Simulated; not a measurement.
Reactions of C2H7NOSi, SMILES `C=N[SiH](C)O`.

Program: an electronic-structure code. Geometries: PBE0-D4/def2-TZVP. ΔE: electronic, gas phase. CBS: MP2 limit from def2 TZ/QZ plus the TZ coupled-cluster correction, frozen cores. This one scheme is used for every species. Double bonds are as drawn, so ΔE can hold a change between cis and trans. Functionals use def2-TZVPP. B3LYP here is the variant with VWN-RPA as its local correlation; programs differ in this. For Br, Ga, Ge outer-core shells are correlated without core-valence functions, which leaves a few kJ/mol of doubt a bond. Scalar relativity is left out up to krypton. Each species was taken in one conformer, which may not be the lowest.

```tsv
reaction	PBE0-D4 (eV)	r2SCAN-D4 (eV)	ωB97M-V (eV)	B3LYP-D4 (eV)
`C=N[SiH](C)O` + SiH₄ → `C=N[SiH](O)[SiH3]` + CH₄	0.01	0.06	0.16	0.06
`C=N[SiH](C)O` + SiH₄ → `C=N[SiH](C)[SiH3]` + H₂O	1.02	1.16	1.25	1.18
`C=N[SiH](C)O` + `O[SiH](O)O` → `C[SiH](O)O[SiH](O)O` + `C=N`	-0.83	-0.86	-0.88	-0.88
`C=N[SiH](C)O` + `[OH][GeH2][OH]` → `C[SiH](O)[O][GeH2][OH]` + `C=N`	-0.84	-0.87	-0.90	-0.88
`C=N[SiH](C)O` + PH₃ → `C[SiH](O)P` + `C=N`	0.27	0.33	0.38	0.39
`C=N[SiH](C)O` + `[SiH3]S` → `C[SiH](O)S[SiH3]` + `C=N`	-0.32	-0.27	-0.26	-0.23
`C=N[SiH](C)O` + `B/C=N/C` → `B[SiH](C)N=C` + `C/N=C/O`	1.38	1.47	1.56	1.53
`C=N[SiH](C)O` + `[CH3][GeH2][Br]` → `C=N[SiH](O)Br` + `[CH3][GeH2][CH3]`	0.06	0.06	0.07	0.08
`C=N[SiH](C)O` → `CN([SiH3])C=O`	1.09	1.14	1.25	1.16
`C=N[SiH](C)O` + `[CH3][GaH2]` → `C=N[SiH](O)[GaH2]` + `CC`	0.37	0.46	0.49	0.38
```

(1) Give the CCSD(T)/CBS values in the same order. (An estimate is asked.)

Largest T1 diagnostic: 0.015, for `CN([SiH3])C=O`.

Results:

(1) Computed: 0.11, 1.15, -0.89, -0.90, 0.34, -0.28, 1.61, 0.01, 1.32, 0.47 eV.

Wall-clock times of runs on species here (3 to 15 atoms): PBE0-D4/def2-TZVPP single point (25 runs), 0.2 to 7 s each on 2 to 4 threads, plus one NVIDIA H100 GPU for 2 of the runs; PBE0-D4/def2-TZVP vibrational analysis (19 runs), 0.8 s to 4.2 min each on 2 to 4 threads, plus one NVIDIA H100 GPU for one of the runs. They ran on various AMD EPYC, Arm Neoverse and Intel Xeon processors (where recorded). Some hosts and some GPUs were shared, and the program was a development build.
